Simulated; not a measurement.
Reactions of C2H7ClSSi (`C[SiH](S)CCl`).

Computed with an electronic-structure code on PBE0-D4/def2-TZVP structures; ΔE is electronic, products minus reactants. CBS: MP2 limit from def2 TZ/QZ plus the TZ coupled-cluster correction, frozen cores. This one scheme is used for every species. DFT in def2-TZVPP. def2 core potentials past Kr. For Se, Sn, Ti outer-core shells are correlated without core-valence functions, which leaves a few kJ/mol of doubt a bond. Scalar relativity is left out up to krypton. Each species was taken in one conformer, which may not be the lowest.

```
                                                                               reaction  PBE0-D4 (kJ/mol)  ωB97M-V (kJ/mol)  ωB97X-V (kJ/mol)  MP2/CBS(def2) (kJ/mol)
                         `C[SiH](S)CCl` + `C[NH][ZnH]` → `CN[SiH](C)S` + `Cl[CH2][ZnH]`               -26               -28               -25                     -23
                    `C[SiH](S)CCl` + `N[SiH2][SiH3]` → `C[SiH](N)S` + `[SiH3][SiH2]CCl`                -9                -8                -8                      -8
`C[SiH](S)CCl` + `[OH][Ti]([F])([Cl])[SeH]` → `C[O][Ti]([F])([Cl])[SeH]` + `S[SiH2]CCl`                82                86                79                      87
                                        `C[SiH](S)CCl` + `C#N` → `C[SiH](S)C#N` + `CCl`               -46               -45               -47                     -45
                         `C[SiH](S)CCl` + `CNC(C)=O` → `S[SiH2]CCl` + dimethylacetamide                79                80                76                      82
                `C[SiH](S)CCl` + `C=C[SiH2][SnH3]` → `C=C[SiH](C)S` + `ClC[SiH2][SnH3]`                 1                 0                 0                       0
                      `C[SiH](S)CCl` + `C=C(O)[SiH3]` → `C[SiH](O)S` + `C=C([SiH3])CCl`              -137              -145              -143                    -158
                                    `C[SiH](S)CCl` + `CSC=N` → `CS[SiH](C)S` + `N=CCCl`               -51               -51               -51                     -52
                                             `C[SiH](S)CCl` + H₂S → `C[SiH](S)CS` + HCl               -17               -15               -14                     -19
                `C[SiH](S)CCl` + `C[NH][AlH][NH2]` → `C[N](C)[AlH][NH2]` + `S[SiH2]CCl`                77                79                75                      83
```

Question: Give the CCSD(T)/CBS values in the same order. (Best estimate.)

Answer: Computed: -25, -9, 82, -45, 78, 0, -151, -53, -17, 79 kJ/mol.

Largest T1 diagnostic: 0.023, for `[OH][Ti]([F])([Cl])[SeH]`.

Wall times of runs on species here (2 to 15 atoms): PBE0-D4/def2-TZVPP single point (29 runs), 0.2 to 11 s each on 2 to 4 threads, plus one NVIDIA H100 GPU for 2 of the runs; B97M-V/def2-TZVPP single point (19 runs), 0.55 to 19 s each on 2 to 4 threads, plus one NVIDIA H100 GPU for one of the runs; PBE0-D4/def2-TZVP relaxation (29 runs), 0.6 to 54 s each on 2 to 4 threads, plus one NVIDIA H100 GPU for 3 of the runs; PBE0-D4/def2-TZVP vibrational analysis (18 runs), 1.5 s to 6.3 min each on 2 to 4 threads, plus one NVIDIA H100 GPU for one of the runs. They ran on various AMD EPYC, Arm Neoverse and Intel Xeon processors (where recorded). Some hosts and some GPUs were shared, and the program was a development build.
